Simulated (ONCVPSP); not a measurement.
## How hard is this francium (Fr) ONCV potential?

ONCVPSP 4.0.1 input, shortened (lines: element, Z, core and valence counts, functional; n l f; lmax; l rc ep ncon nbas qcut; lloc lpopt rc5 dvloc0; l nproj debl; icmod fcfact rcfact), PBE, scalar-relativistic:

```
  Fr 87.00   13    3        4      upf
    1    0    2.00
    2    0    2.00
    2    1    6.00
    3    0    2.00
    3    1    6.00
    3    2   10.00
    4    0    2.00
    4    1    6.00
    4    2   10.00
    4    3   14.00
    5    0    2.00
    5    1    6.00
    5    2   10.00
    6    0    2.00
    6    1    6.00
    7    0    1.00
    2
    0    2.90    0.00    4    8    4.60
    1    2.65    0.00    4    8    5.60
    2    2.50    0.23    5   10    3.50
    4    1    1.90    0.00
    0    2    2.10
    1    1    1.00
    2    2    1.50
    3    3.25    1.35
```

Problem. For each optimised wave give the share of its norm inside rc, the residual kinetic energy above qcut (Ha) and the cutoffs (Ha) for errors of 10, 1, 0.1 and 0.01 mHa per electron.

Solution.

```tsv
wave	norm inside rc	residual KE	10 mHa	1 mHa	0.1 mHa	0.01 mHa
6s	0.960	2.2e-07	4.5	6.4	7.9	8.9
7s	0.058	2.7e-07	1.6	5.5	7.4	8.7
6p	0.736	5.3e-08	5.8	8.9	11.0	12.8
d projector 1	0.116	3.3e-05	1.9	2.7	4.1	25.3
d projector 2	0.152	6.1e-03	4.2	54.2	73.3	80.4
```

The occupied waves need 8.9 Ha and 11 Ha for 1 and 0.1 mHa. The cutoffs count occupied waves only; projector 2 of the d channel, the hardest unoccupied one, needs 54 Ha at the loose tolerance. Note: no bound ghost flagged; GHOST(+) flagged for s at 71.0 eV.

The ONCVPSP run behind this took 3.9 s of wall time on one thread (processor not recorded).
